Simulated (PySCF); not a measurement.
A GIAO shielding run with PySCF 2.14.0 with density-fitted response routines (density fitting, scalar relativity only through the core potential, gas phase) on OsCp(CO)2(SiH3), C₇H₈O₂OsSi:

```
$ OMP_NUM_THREADS=1 python probes_run.py task.json out

{"job": {"kind": "nmr", "xc": "PBE0", "basis": {"default": "pcSseg-1", "Os": "def2-TZVP"}}, "charge": 0, "multiplicity": 1}
Os     0.141622     0.368149    -0.403759
C     -0.945240     0.437748     1.609335
C      0.044537     1.476075     1.605397
C      1.321708     0.866768     1.502985
C      1.134019    -0.554218     1.442983
C     -0.265451    -0.811100     1.519182
H     -2.021645     0.574729     1.694921
H     -0.153249     2.544300     1.676308
H      2.278817     1.385754     1.483630
H      1.918962    -1.305639     1.383022
H     -0.736172    -1.793469     1.511083
C      1.480845     0.330948    -1.714421
O      2.328242     0.307134    -2.492128
C     -0.908323     1.453328    -1.512977
O     -1.569599     2.135267    -2.162127
Si    -0.847793    -1.509104    -1.575521
H     -2.258346    -1.756923    -1.117468
H     -0.096839    -2.781958    -1.297938
H     -0.908854    -1.374347    -3.067896
```

Hardware: 1 thread of an Arm Neoverse V1, shared host. The job also computes population analyses, field gradients, ring-centre shieldings.

(1) How large is the calculation?

(2) How long does it take, and how much memory does it need?

(3) And these other runs on the same molecule and hardware: GIAO shielding at KT2/pcSseg-1 (def2-TZVP on Os)?

Results:

(1) 96 electrons, 257 basis functions and 1371 auxiliary functions.

(2) 110 s of wall time, with 14 SCF cycles and 5 response iterations; peak memory 1.4 GiB. Times on a shared host scatter by some tens of per cent.

(3) KT2/pcSseg-1 (def2-TZVP on Os): 257 functions, 110 s.
